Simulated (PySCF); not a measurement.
CH₃Si, charge +1, singlet, geometry from GFN2-xTB (a state made from the parent by changing its charge); PySCF with B3LYP/cc-pVDZ.

PySCF was given this input:
```python
from pyscf import gto, scf, dft

mol = gto.Mole()
mol.atom = '''
    C    -1.084175    0.007281   -0.006793
    Si    0.783881   -0.005264    0.004912
    H    -1.488756   -0.601483   -0.825077
    H    -1.482201    1.022178   -0.130998
    H    -1.498325   -0.390682    0.928073
'''
mol.basis = 'cc-pvdz'
mol.charge = 1
mol.spin = 0
mol.verbose = 5
mol.build()

mf = dft.RKS(mol)
mf.xc = 'b3lyp'
mf.kernel()
mf.analyze()
```

What the program printed (banner, timings and long lists left out):

```
PySCF version 2.14.0

[INPUT] verbose = 5
[INPUT] max_memory = 4000
[INPUT] num. atoms = 5
[INPUT] num. electrons = 22
[INPUT] charge = 1
[INPUT] spin (= nelec alpha-beta = 2S) = 0
[INPUT] symmetry False subgroup None
[INPUT] Mole.unit = angstrom
[INPUT] Symbol           X                Y                Z      unit          X                Y                Z       unit  Magmom
[...]
[INPUT] ---------------- BASIS SET ----------------
[INPUT] l, kappa, [nprim/nctr], expnt,             c_1 c_2 ...
[INPUT] Si
[...]
                                11820             0.00209717 -0.000555116 0.000142236
                                2692              0.0108506 -0.00293805 0.000752185
                                763.4             0.0436754 -0.0117687 0.00302279
                                249.6             0.137653 -0.0402907 0.0103677
                                90.28             0.316644 -0.100609 0.0262563
                                35.29             0.418581 -0.196528 0.0523989
                                14.51             0.210212 -0.102382 0.0290959
                                4.053             0.0144952 0.52719 -0.178003
                                1.482             -0.0020359 0.593251 -0.346874
                                0.2517            0.000624186 0.0332652 0.62302
[...]
                                74.42             0.0298811 -0.00630328
                                23.48             0.127212 -0.0288255
                                8.488             0.320943 -0.069456
                                3.217             0.455429 -0.119493
                                1.229             0.268563 -0.0199581
                                0.2964            0.0188336 0.510268
[...]
[INPUT] C
[...]
                                1000              0.005329 -0.001154
                                228               0.027077 -0.005725
                                64.71             0.101718 -0.023312
                                21.06             0.27474 -0.063955
                                7.495             0.448564 -0.149981
                                2.797             0.285074 -0.127262
                                0.5215            0.015204 0.544529
[...]
                                2.002             0.20948
                                0.5456            0.508557
[...]
[INPUT] H
[...]
                                1.962             0.137977
[...]
converged SCF energy = -329.073976162625
Total Energy =                        -329.073976162624831
[...]
3 H 2pz         -0.12856  -0.02455   0.27298  -0.47544  -0.06317
4 H 1s           0.00189  -0.00495   0.00654  -0.00360  -0.04058
4 H 2s          -0.00872  -0.01197   0.01561  -0.00860   0.03483
4 H 2px         -0.02692   0.43498  -0.20728   0.11181  -0.18022
4 H 2py         -0.18212  -0.09281  -0.20345  -0.46746  -0.20325
4 H 2pz         -0.06523   0.21301  -0.19961  -0.13779   0.47716
               #46       #47
0 C 1s          -0.00000  -0.00000
0 C 2s           0.00000   0.00000
0 C 3s          -0.00000  -0.00000
0 C 2px          0.00076   0.00023
0 C 2py          0.04353   0.07497
0 C 2pz         -0.07497   0.04353
0 C 3px          0.00029   0.00009
0 C 3py          0.01645   0.02832
0 C 3pz         -0.02832   0.01645
0 C 3dxy        -0.17070  -0.29101
0 C 3dyz         0.26850  -0.33257
0 C 3dz^2       -0.28420  -0.23704
0 C 3dxz         0.29880  -0.17180
0 C 3dx2-y2     -0.17010  -0.13864
1 Si 1s          0.00000   0.00000
1 Si 2s          0.00000   0.00000
1 Si 3s          0.00000   0.00000
1 Si 4s          0.00000   0.00000
1 Si 2px         0.00000   0.00000
1 Si 2py         0.00001   0.00001
1 Si 2pz        -0.00001   0.00001
1 Si 3px        -0.00004  -0.00001
1 Si 3py        -0.00235  -0.00404
1 Si 3pz         0.00404  -0.00235
1 Si 4px        -0.00001  -0.00000
1 Si 4py        -0.00051  -0.00088
1 Si 4pz         0.00088  -0.00051
1 Si 3dxy        0.01247   0.02148
1 Si 3dyz        0.00040  -0.00016
1 Si 3dz^2      -0.00042  -0.00002
1 Si 3dxz       -0.02147   0.01247
1 Si 3dx2-y2     0.00020   0.00012
2 H 1s          -0.02617   0.06165
2 H 2s           0.02430  -0.05723
2 H 2px         -0.10458   0.24477
2 H 2py         -0.19267   0.31598
2 H 2pz         -0.15529   0.46913
3 H 1s          -0.04030  -0.05349
3 H 2s           0.03742   0.04966
3 H 2px         -0.15811  -0.20921
3 H 2py          0.37402   0.48301
3 H 2pz          0.00833  -0.10003
4 H 1s           0.06647  -0.00816
4 H 2s          -0.06171   0.00758
4 H 2px          0.26988  -0.03338
4 H 2py          0.22998  -0.09061
4 H 2pz         -0.56141   0.04226
 ** Mulliken pop on meta-lowdin orthogonal AOs  **
 ** Mulliken pop  **
 ** Mulliken atomic charges  **
charge of    0C =     -0.55837
charge of    1Si =      1.00753
charge of    2H =      0.18361
charge of    3H =      0.18361
charge of    4H =      0.18361

WARN: System has nonzero charge 1; the dipole moment is origin-dependent.
Location of origin: [0. 0. 0.]

Dipole moment(X, Y, Z, Debye):  0.76873, -0.00516,  0.00482
```
